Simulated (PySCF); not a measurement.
Values are calculated unless marked as measured or tabulated.
# SiGe2H6O2F

The system: SiGe2H6O2F, a small molecule (built as: Si site whose three back bonds go to OGeH3, OGeH3, F); neutral, doublet. The structure, one conformer, was relaxed in the gas phase by PBE0-D3(BJ)/def2-SVP. No frequency run checks that it is a minimum.

SMILES: F[Si]([O][GeH3])[O][GeH3]

```tsv
atom	x (Å)	y (Å)	z (Å)
Si1	0.989	0.462	-1.087
O2	1.110	1.617	0.068
Ge3	0.455	1.695	1.738
O4	0.375	-0.915	-0.416
Ge5	-0.742	-2.183	-1.012
F6	-0.074	0.939	-2.232
H7	-1.058	1.421	1.685
H8	0.752	3.124	2.210
H9	1.183	0.649	2.595
H10	-2.174	-1.631	-0.934
H11	-0.539	-3.372	-0.065
H12	-0.356	-2.539	-2.457
```

EPR values by unrestricted B3LYP, IGLO-III on F O Si, def2-TZVP-core on Ge, pcH-1 on H (-core: s and p functions uncontracted, three tight s functions added).

Problem. Predict g and the largest hyperfine couplings. Where does the spin sit?

Solution. g = 2.0009, 2.0021, 2.0035. The spin sits on Si1 (87 %, bonded to 1 F + 2 O) by Mulliken populations.
```json
{"atom": "Si1", "isotope": "29Si", "isotropic (MHz)": "-1226.8", "dipolar, principal values (MHz)": "-109.0, 54.4, 54.6"}
{"atom": "F6", "isotope": "19F", "isotropic (MHz)": "383.8", "dipolar, principal values (MHz)": "-128.5, -122.6, 251.1"}
{"atom": "O2", "isotope": "17O", "isotropic (MHz)": "-105.3", "dipolar, principal values (MHz)": "-18.3, 8.8, 9.5"}
{"atom": "O4", "isotope": "17O", "isotropic (MHz)": "-70.6", "dipolar, principal values (MHz)": "-25.3, 12.1, 13.1"}
{"atom": "Ge3", "isotope": "73Ge", "isotropic (MHz)": "-5.8", "dipolar, principal values (MHz)": "-2.9, 1.4, 1.5"}
{"atom": "H7", "isotope": "1H", "isotropic (MHz)": "5.5", "dipolar, principal values (MHz)": "-1.2, -0.6, 1.9"}
```

Problem. How do the isotropic couplings move with BHandHLYP?

Solution. Si1 -1226.8 to -1257.2 MHz, F6 383.8 to 405.5 MHz, O2 -105.3 to -101.1 MHz, O4 -70.6 to -72.1 MHz.

Hyperfine couplings lack scalar relativity, which matters from Cu on.

The 2 runs behind this took 16 min in all, one thread each of Arm Neoverse V1 on a shared host, launched as `OMP_NUM_THREADS=1 python cluster_run.py task.json out`.
